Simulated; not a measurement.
A relaxation, step by step

C3H11Ga, singlet, PBE0-D4/def2-TZVP. Settings:

```yaml
hamiltonian: {xc: pbe0, dispersion: d4}
relax: {f_tol: 0.005, max_steps: 200}
```

Start, a step off a saddle point along its unstable mode:

```tsv
atom	x (Å)	y (Å)	z (Å)
Ga1	0.0289	-0.2991	0.0655
C2	-0.1464	1.7638	-0.2624
C3	-1.7443	-1.1485	0.1701
C4	1.8046	-0.9488	-0.4823
H5	0.1937	0.9037	1.3420
H6	0.3078	0.4167	1.8138
H7	-0.9909	2.2992	0.2035
H8	-0.3422	1.6745	-1.3200
H9	0.7506	2.3905	-0.1254
H10	-2.1191	-1.2184	-0.8580
H11	-1.7553	-2.1511	0.5971
H12	-2.4371	-0.5172	0.7310
H13	1.8113	-0.9479	-1.5785
H14	2.5850	-0.2618	-0.1481
H15	2.0536	-1.9554	-0.1483
```

```
               step  energy less the last (meV)  largest force component (eV/Å)
                  1                      1049.5                           3.594
                  2                       418.4                           0.938
                  3                       162.2                           0.896
                  4                        47.5                           0.387
                  5                         9.7                           0.196
                  6                         8.8                           0.604
 7 (rejected trial)                        32.2                           0.643
                  8                         0.7                           0.039
                  9                         0.5                           0.027
                 10                         0.3                           0.008
                 11                         0.2                           0.003
                 12                         0.1                           0.018
                 13                         0.1                           0.021
                 14                         0.0                           0.021
15 (rejected trial)                         0.0                           0.018
                 16                         0.0                           0.009
                 17                         0.0                           0.003
                 18                         0.0                           0.001
```

Step 14, positions (Å) and forces (eV/Å):

| atom | x | y | z | Fx | Fy | Fz |
| --- | --- | --- | --- | --- | --- | --- |
| Ga1 | -0.047 | -0.052 | -0.275 | 0.002 | 0.000 | 0.005 |
| C2 | -0.211 | 1.897 | -0.574 | -0.001 | -0.003 | -0.001 |
| C3 | -1.665 | -1.127 | 0.096 | -0.011 | -0.001 | -0.004 |
| C4 | 1.703 | -0.938 | -0.519 | 0.014 | -0.003 | -0.010 |
| H5 | 0.363 | 0.738 | 2.214 | 0.000 | 0.002 | -0.001 |
| H6 | 0.426 | 0.003 | 2.346 | 0.000 | -0.002 | 0.001 |
| H7 | -1.034 | 2.333 | -0.005 | 0.001 | 0.000 | -0.001 |
| H8 | -0.418 | 2.079 | -1.634 | 0.000 | 0.002 | 0.000 |
| H9 | 0.710 | 2.430 | -0.330 | -0.001 | 0.000 | 0.000 |
| H10 | -2.140 | -1.403 | -0.852 | 0.005 | 0.002 | 0.012 |
| H11 | -1.433 | -2.054 | 0.625 | -0.002 | 0.006 | -0.004 |
| H12 | -2.402 | -0.565 | 0.674 | 0.007 | -0.007 | -0.006 |
| H13 | 1.847 | -1.166 | -1.581 | -0.001 | 0.003 | 0.021 |
| H14 | 2.530 | -0.293 | -0.213 | -0.013 | -0.012 | -0.005 |
| H15 | 1.770 | -1.882 | 0.027 | 0.000 | 0.012 | -0.008 |

Last step (18):

```
15
angstrom
Ga -0.0471 -0.0504 -0.2736
C -0.2101 1.8991 -0.5686
C -1.6643 -1.1271 0.0929
C 1.7020 -0.9384 -0.5214
H 0.3631 0.7375 2.2126
H 0.4260 0.0027 2.3462
H -1.0341 2.3344 0.0007
H -0.4163 2.0849 -1.6282
H 0.7107 2.4316 -0.3216
H -2.1281 -1.4165 -0.8561
H -1.4329 -2.0471 0.6336
H -2.4098 -0.5637 0.6581
H 1.8343 -1.1863 -1.5799
H 2.5324 -0.2890 -0.2359
H 1.7742 -1.8714 0.0412
```

Time: 110 s of wall clock on 8 CPU threads of an Intel Xeon; the host was shared. Peak host memory: 0.64 GiB.
